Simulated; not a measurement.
`[F][Zn][CH2]Cl` + H₂O → `[OH][Zn][CH2]Cl` + H–F  (formal hydrolysis of a Zn–F bond)

Isolated molecules relaxed with PBE0-D4/def2-TZVP; ΔE leaves out vibrations. CCSD(T)/CBS adds triple-zeta CCSD(T) − MP2 to the extrapolated MP2 energy (def2 sets, frozen cores). This one scheme is used for every species. Functionals use def2-TZVPP. Scalar relativity is left out up to krypton. One conformer a species, not always the lowest.

```csv
level,ΔE (eV)
BHLYP-D4,0.42
r2SCAN,0.40
CCSD/def2-TZVPP,0.36
MP2/def2-QZVPP,0.32
```

Task: What does CCSD(T)/CBS give? (An estimate is asked.)

Result: Computed: +0.36 eV. The listed levels differ from it by 0.06, 0.04, 0.00, -0.04 eV.

Largest T1 diagnostic among the species: 0.015.

Leaving LDA and LC-ωPBE aside and taking each functional with its dispersion term where it has one, the values, not all of them listed here, spread over 0.08 eV, from PBE-QIDH to B97M-V. LDA lies −0.08 eV from PBE without D4. In def2-TZVPP, CCSD(T) changes the Hartree–Fock value by −0.16 eV (the triples alone add −0.02 eV) and MP2 by −0.20 eV.

Wall times of runs on species here (2 to 7 atoms): CCSD(T)/def2-TZVPP single point (2 runs), 0.25 to 0.3 s each on 2 threads; PBE0-D4/def2-TZVP vibrational analysis (4 runs), 0.8 s to 2.5 min each on 2 to 4 threads. They ran on Arm Neoverse V1 or Arm Neoverse V2 (where recorded). Some hosts were shared, and the program was a development build.
